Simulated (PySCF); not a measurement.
germanium atom (Ge), triplet.

The PySCF input:
```python
from pyscf import gto, scf

mol = gto.Mole()
mol.atom = '''
    Ge    0.000000    0.000000    0.000000
'''
mol.basis = '6-31g**'
mol.charge = 0
mol.spin = 2
mol.verbose = 5
mol.build()

mf = scf.UHF(mol)
mf.kernel()
```

Task: What does this run give for the HOMO energy, total energy, dipole moment, <S^2>, number of basis functions?

Result: 
| Property | Value |
|---|---|
| HOMO energy | -7.91 eV |
| total energy | -2075.0357 Eh |
| dipole moment | 0.00 D |
| <S^2> | 2.008 |
| number of basis functions | 32 |

These values belong to the state on which the SCF converged, which isn't shown to be the lowest.
